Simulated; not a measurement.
Molecule: C₂H₇AlO, charge 0, multiplicity 1. 
Structure (B3LYP-D3(BJ)/def2-TZVP minimum search):
```xyz
11

C      1.7789    -0.7420     0.1083
Al    -0.0081     0.0485    -0.0045
C     -1.6499    -1.0012     0.0396
O     -0.2085     1.7391    -0.1494
H      1.9033    -1.2902     1.0475
H      2.5830    -0.0054     0.0479
H      1.9354    -1.4693    -0.6945
H     -2.5387    -0.3714    -0.0275
H     -1.6839    -1.7191    -0.7856
H     -1.7218    -1.5872     0.9610
H      0.5212     2.3589    -0.1823
```

Basis-set convergence of Hartree-Fock and MP2 correlation energies (hartree) with the program. Valence correlation only, unless marked. No spin-orbit coupling. No relativistic terms.

```csv
basis,functions,E(HF),"E(corr, MP2)"
aug-cc-pV(D+d)Z,164,-396.68902,-0.58069
aug-cc-pV(T+d)Z,354,-396.74144,-0.69900
aug-cc-pV(Q+d)Z,651,-396.75336,-0.73976
```

Extrapolating the two largest sets (X = 3 and 4) as X^-3: E(corr) = (64·(-0.73976) - 27·(-0.69900))/37 = -0.7695 Eh, an estimate of the basis-set limit. The largest set recovers 96.1 % of it, the smallest 75.5 %.
